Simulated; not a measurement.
Re4+, configuration [Kr] 4d10 4f14 5s2 5p5 5d3 5f1 (not the ground configuration). Method: scalar-relativistic Kohn-Sham, LDA (Slater exchange, Perdew-Zunger correlation), spin-polarised, spherical densities, point nucleus; open shells are filled with parallel spins first (spin-orbit coupling, left out, can overturn this in heavy ions); computed with a radial shooting solver on a logarithmic mesh with Libxc functionals.

Normalised radial functions P(r) = r R(r), r in bohr:

r	5s down	4f down	5f up
0.0009054	0.0650	0.0000	0.0000
0.001237	0.0820	0.0000	0.0000
0.001676	0.1018	0.0000	0.0000
0.002272	0.1244	0.0000	0.0000
0.003104	0.1497	0.0000	0.0000
0.004207	0.1739	0.0000	0.0000
0.005701	0.1933	0.0000	0.0000
0.007788	0.2007	0.0000	0.0000
0.01056	0.1851	0.0001	0.0000
0.01431	0.1347	0.0003	0.0001
0.01954	0.0371	0.0011	0.0002
0.02649	-0.0982	0.0031	0.0006
0.03618	-0.2424	0.0091	0.0016
0.04904	-0.3131	0.0243	0.0044
0.06646	-0.2225	0.0613	0.0111
0.0908	0.0654	0.1454	0.0263
0.1231	0.3796	0.3049	0.0550
0.1668	0.4046	0.5651	0.1012
0.2278	-0.0493	0.9124	0.1610
0.3088	-0.5818	1.2203	0.2082
0.4185	-0.5145	1.3436	0.2104
0.5717	0.2882	1.2030	0.1419
0.7748	1.0491	0.8790	0.0071
1.05	1.1326	0.5148	-0.1781
1.435	0.6657	0.2266	-0.3899
1.944	0.2269	0.0728	-0.5636
2.635	0.0409	0.0150	-0.6236
3.6	0.0030	0.0016	-0.5046
4.879	0.0001	0.0001	-0.2689
6.612	0.0000	0.0000	-0.0800
9.033	0.0000	0.0000	-0.0102

5s down: eigenvalue -136.32 eV, 4 radial nodes at r = 0.0214, 0.0856, 0.222, 0.520 bohr, <r> = 1.02 bohr, 90 % of the charge inside 1.45 bohr. 4f down: eigenvalue -95.976 eV, 0 radial nodes, <r> = 0.573 bohr, 90 % of the charge inside 0.937 bohr. 5f up: eigenvalue -20.927 eV, 1 radial node at r = 0.785 bohr, <r> = 2.94 bohr, 90 % of the charge inside 4.40 bohr.

The calculation behind this took 0.4 s on one thread (processor not recorded).
